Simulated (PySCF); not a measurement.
From a computed spectrum to the compound

A species of 5 atoms with charge 1 has these harmonic modes (BP86, small Gaussian bases with core potentials, PySCF 2.14.0):

```
cm⁻¹  km/mol  symmetry
 114     5.0        b1
 314     0.0        b2
 366    36.0        a1
 582    15.7        b2
 734    83.2        a1
 747    22.3        b1
 872   137.6        a1
 920   210.3        b2
1888   504.7        a1
```

Task: Which species is it, and in which structure?

Result: [Ac(CO3)]+ (singlet):
```xyz
5

Ac    0.0000    0.0000   -0.5410
O     1.1242    0.0000    1.3400
O    -1.1242    0.0000    1.3400
C     0.0000    0.0000    2.1759
O     0.0000    0.0000    3.3660
```
Ideal gas at 298.15 K and 1 bar: S = 316.0 J/(mol K), Cp = 69.8 J/(mol K), H − H(0 K) = 15.0 kJ/mol (rigid rotor, harmonic modes, spin degeneracy alone). 
 The answer isn't unique; the calculation gave this one.

The PySCF run behind this (5 atoms in its input) took 1.7 min on 4 threads of Intel Xeon Platinum 8375C (Ice Lake). The host was shared with other jobs, which can slow a run.
